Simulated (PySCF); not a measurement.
Telling isomers of C8H12 apart by NMR

Calculated, not measured (PySCF 2.14): σ from GIAO-PBE0/pcSseg-1, geometry: GFN2-xTB. One averaged value for each set of equivalent atoms, one computed conformer, no relativistic terms, no solvent model.

References, each an isolated molecule treated in the same way: ¹H (σ = 31.72 ppm) and ¹³C (σ = 186.93 ppm) vs TMS. Where no couplings were computed, multiplicities follow the n + 1 count of equivalent neighbours, and m marks all less simple cases (inequivalent or close neighbours, rings, F or P nearby). Shifts are as computed. Against solution values, carbons near 30 ppm lie about +3 ppm off and those near 130 ppm about +5 ppm. Of 1211 compounds with measured shifts, 218 miss one by over three times the rms of a fit or turn the order of signals round; such compounds aren't used in these exercises.

(1) Tabulate the signals of `C=CC(=C=CC)CC`, `CC1=C(C)CC=CC1` and their relative energies.

(2) What is the quickest way to tell C=CC(=C=CC)CC from CC1=C(C)CC=CC1?

Results:

(1) 
```tsv
SMILES	carbon types	δC	δH	E rel. (kcal/mol)
C=CC(=C=CC)CC	2×C 2×CH 2×CH2 2×CH3	222.1, 142.5, 116.8, 112.5, 90.8, 27.4, 18.5, 17.3	6.52 (m, 1H), 5.49 (m, 1H), 5.33 (m, 1H), 5.31 (m, 1H), 2.31 (m, 2H), 1.83 (m, 3H), 1.20 (t, 3H)	33.2
CC1=C(C)CC=CC1	2×C 2×CH 2×CH2 2×CH3	132.2, 130.7, 37.9, 21.0	5.96 (m, 2H), 2.87 (m, 4H), 1.67 (s, 6H)	0.0
```

Energies are electronic energies at PBE0/pcSseg-1 on these geometries, without zero-point or thermal terms, each for the one conformer computed, which needn't be the lowest.

(2) Count the carbon signals: 8 against 4. The first has a central carbon of an allene (C) at 222.1 ppm, the second a fully substituted alkene carbon (C) at 130.7 ppm. Their most deshielded carbons lie at 222.1 and 132.2 ppm. In the proton spectra the most deshielded non-exchanging signals are 6.52 (m, 1H) and 5.96 (m, 2H).

Time and hardware: of two timed runs behind this (PBE0/pcSseg-1 NMR shielding; inputs of 20 atoms), the shorter took 26 s of wall time and the longer 32 s, on one thread of Arm Neoverse V1 (where recorded). Some hosts were shared with other jobs.
